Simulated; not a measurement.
Program: an electronic-structure code.

The input (input.yaml):

```yaml
crystal:
  periodic: [false, false, false]
  atoms:
    - { symbol: B, position_ang: [0.094791, -0.087138, 0.161604] }
    - { symbol: H, position_ang: [0.677349, 0.503709, 1.047883] }
    - { symbol: Cl, position_ang: [1.197864, -0.667535, -1.204581] }
    - { symbol: Cl, position_ang: [-1.446082, 0.733713, -0.40683] }
    - { symbol: O, position_ang: [-0.40351, -1.494727, 0.792458] }
    - { symbol: Si, position_ang: [-0.515498, -2.949157, -0.229128] }
    - { symbol: H, position_ang: [0.82394, -3.595379, -0.279009] }
    - { symbol: H, position_ang: [-1.459002, -3.755979, 0.617309] }
    - { symbol: H, position_ang: [-1.135206, -2.64055, -1.548811] }
    - { symbol: H, position_ang: [-1.189347, -1.328355, 1.356007] }
basis:
  gaussian: { orbitals: def2-SVP }
hamiltonian:
  xc: pbe
  dispersion: d4
neb:
  order_check: false
  images: 7
  f_tol: 0.03
  max_iterations: 8
  final_atoms:
    - { symbol: B, position_ang: [0.22618439, -0.43336196, -0.72592302] }
    - { symbol: H, position_ang: [-0.72979773, -0.20439139, 2.19617495] }
    - { symbol: Cl, position_ang: [1.56994485, 0.70118719, -0.84268851] }
    - { symbol: Cl, position_ang: [-1.44231001, 0.18464516, -0.84905224] }
    - { symbol: O, position_ang: [0.46642052, -1.74569176, -0.55219822] }
    - { symbol: Si, position_ang: [-0.62962858, -3.05093628, -0.39607969] }
    - { symbol: H, position_ang: [0.22944868, -4.26088138, -0.20241214] }
    - { symbol: H, position_ang: [-1.5114791, -2.83038189, 0.79625746] }
    - { symbol: H, position_ang: [-1.44292356, -3.17299366, -1.65021191] }
    - { symbol: H, position_ang: [-0.09056046, -0.46859202, 2.53303531] }
  initial_path:
    images:
      - { positions_ang: [[0.094791, -0.087138, 0.161604], [0.677349, 0.503709, 1.047883], [1.197864, -0.667535, -1.204581], [-1.446082, 0.733713, -0.40683], [-0.40351, -1.494727, 0.792458], [-0.515498, -2.949157, -0.229128], [0.82394, -3.595379, -0.279009], [-1.459002, -3.755979, 0.617309], [-1.135206, -2.64055, -1.548811], [-1.189347, -1.328355, 1.356007]] }
      - { positions_ang: [[0.0521247, -0.06174701, 0.11828457], [0.50725526, 0.38122515, 1.16756279], [1.27021186, -0.47750628, -1.15761279], [-1.51630885, 0.53454974, -0.52126172], [-0.27785479, -1.5214604, 0.72413312], [-0.54703823, -2.94526931, -0.21873488], [0.69653154, -3.70495302, -0.27796682], [-1.5399617, -3.65318163, 0.61922237], [-1.12668097, -2.62581594, -1.5436016], [-0.87297981, -1.20723931, 1.39687697]] }
      - { positions_ang: [[0.00945839, -0.03635602, 0.07496514], [0.33716152, 0.2587413, 1.28724259], [1.34255973, -0.28747756, -1.11064458], [-1.58653571, 0.33538649, -0.63569345], [-0.15219958, -1.54819379, 0.65580824], [-0.57857846, -2.94138161, -0.20834177], [0.56912307, -3.81452704, -0.27692464], [-1.6209214, -3.55038427, 0.62113573], [-1.11815594, -2.61108187, -1.5383922], [-0.55661263, -1.08612361, 1.43774694]] }
      - { positions_ang: [[-0.03320791, -0.01096503, 0.03164571], [0.16706777, 0.13625745, 1.40692238], [1.41490759, -0.09744885, -1.06367638], [-1.65676256, 0.13622323, -0.75012517], [-0.02654437, -1.57492719, 0.58748336], [-0.61011868, -2.93749392, -0.19794865], [0.44171461, -3.92410106, -0.27588246], [-1.7018811, -3.4475869, 0.6230491], [-1.10963091, -2.59634781, -1.5331828], [-0.24024544, -0.96500792, 1.47861691]] }
      - { positions_ang: [[-0.07587421, 0.01442596, -0.01167372], [-0.00302597, 0.0137736, 1.52660217], [1.48725546, 0.09257987, -1.01670817], [-1.72698942, -0.06294003, -0.8645569], [0.09911084, -1.60166059, 0.51915848], [-0.64165891, -2.93360623, -0.18755554], [0.31430615, -4.03367508, -0.27484028], [-1.7828408, -3.34478954, 0.62496247], [-1.10110588, -2.58161374, -1.52797339], [0.07612175, -0.84389223, 1.51948688]] }
      - { positions_ang: [[-0.00035956, -0.09752102, -0.19023604], [-0.18471891, -0.04076765, 1.69399537], [1.5079278, 0.2447317, -0.97320325], [-1.65581956, -0.00104373, -0.86068073], [0.19093826, -1.63766838, 0.25131931], [-0.63865133, -2.96293874, -0.23968658], [0.29309178, -4.09047665, -0.25673325], [-1.71500038, -3.21618763, 0.66778621], [-1.1865603, -2.72945872, -1.55853302], [0.0344512, -0.75006718, 1.77287399]] }
      - { positions_ang: [[0.07515509, -0.209468, -0.36879837], [-0.36641185, -0.09530889, 1.86138856], [1.52860015, 0.39688353, -0.92969834], [-1.58464971, 0.06085256, -0.85680457], [0.28276568, -1.67367617, -0.01651987], [-0.63564374, -2.99227126, -0.29181761], [0.27187741, -4.14727823, -0.23862621], [-1.64715995, -3.08758571, 0.71060996], [-1.27201472, -2.8773037, -1.58909265], [-0.00721935, -0.65624213, 2.02626109]] }
      - { positions_ang: [[0.15066974, -0.32141498, -0.54736069], [-0.54810479, -0.14985014, 2.02878176], [1.5492725, 0.54903536, -0.88619342], [-1.51347986, 0.12274886, -0.8529284], [0.3745931, -1.70968396, -0.28435905], [-0.63263616, -3.02160377, -0.34394865], [0.25066304, -4.2040798, -0.22051917], [-1.57931953, -2.9589838, 0.75343371], [-1.35746914, -3.02514868, -1.61965228], [-0.04888991, -0.56241707, 2.2796482]] }
      - { positions_ang: [[0.22618439, -0.43336196, -0.72592302], [-0.72979773, -0.20439139, 2.19617495], [1.56994485, 0.70118719, -0.84268851], [-1.44231001, 0.18464516, -0.84905224], [0.46642052, -1.74569176, -0.55219822], [-0.62962858, -3.05093628, -0.39607969], [0.22944868, -4.26088138, -0.20241214], [-1.5114791, -2.83038189, 0.79625746], [-1.44292356, -3.17299366, -1.65021191], [-0.09056046, -0.46859202, 2.53303531]] }
  n_images: 5
```

Launched with:

```bash
$ dft run input.yaml --threads 2 --pin off --max-ram 3072MiB --backend cpu --events-out ev --progress --plain --runs-dir out
```

**Question.** What does the program answer?

**Answer.** The program refused the input.

```
Error: YAML parse error: error: line 46 column 3: unknown field `n_images`, expected one of images, spring, climbing, order_check, relax_end_points, f_tol, exx_force_gate, max_iterations, max_displacement, density_extrapolation, optimiser, initial_path, freeze_fraction, magnetization_jump, magnetization_bend, levels_near_fermi, parallel_images, constraints, final_atoms
  --> <input>:46:3
   |
44 |       - { positions_ang: [[0.15066974, -0.32141498, -0.54736069], […
45 |       - { positions_ang: [[0.22618439, -0.43336196, -0.72592302], […
46 |   n_images: 5
   |   ^ unknown field `n_images`, expected one of images, spring, climbing, order_check, relax_end_points, f_tol, exx_force_gate, max_iterations, max_displacement, density_extrapolation, optimiser, initial_path, freeze_fraction, magnetization_jump, magnetization_bend, levels_near_fermi, parallel_images, constraints, final_atoms
```

Time and hardware: the PBE-D4/def2-SVP path search behind this (10 atoms in its input) lasted 0.02 s of wall time on 2 threads of Arm Neoverse V1. The host was shared, and the program was a development build.
